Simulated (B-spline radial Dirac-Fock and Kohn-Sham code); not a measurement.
These are calculated numbers from an atomic code on a B-spline grid; the model is Dirac-Fock ΔSCF + Breit + QED. Correlation and solid-state effects are left out.

Question: An atom or ion in its tabulated ground configuration has these computed binding energies (the last is its least bound level). Which is it?

```tsv
level	binding energy (eV)
2p1/2	654.7
2p3/2	650.1
3s	249.2
```

Answer: Sc¹⁰⁺: Z = 21 with 11 electrons, [Ne] 3s1.

Question: Identify the element and charge state from the binding energies below (tabulated ground configuration; the least bound level is included).

```csv
level,binding energy (eV)
L1,34004.2
L2,33085.9
L3,26951.8
M1,12622.6
M2,12225.7
M3,10670.9
"M4,5",9943.0
```

Answer: Md⁷⁵⁺: Z = 101 with 26 electrons, [Ar] 3d8.

Question: Identify the element and charge state from the binding energies below (tabulated ground configuration; the least bound level is included).

```tsv
level	binding energy (eV)
L1	15434.1
L2	14819.2
L3	13110.4
M4	3722.1
M5	3640.2
N1	2071.7
N4,5	1633.3
```

Answer: Pt³⁶⁺: Z = 78 with 42 electrons, [Kr] 4d6.

Question: Identify the element and charge state from the binding energies below (tabulated ground configuration; the least bound level is included).

```
level  binding energy (eV)
    K             114041.9
   L1              24748.7
   L3              20572.3
   M1               9121.7
   M2               8796.4
   M3               7950.2
 M4,5               7377.5
```

Answer: Th⁶⁴⁺: Z = 90 with 26 electrons, [Ar] 3d8. The hydrogen-like estimate √(E/Ry) = 91.6 for the K level lies 1.6 above Z (screening lowers it, relativity raises it); the outermost level, at 7377.5 eV, fixes the charge.
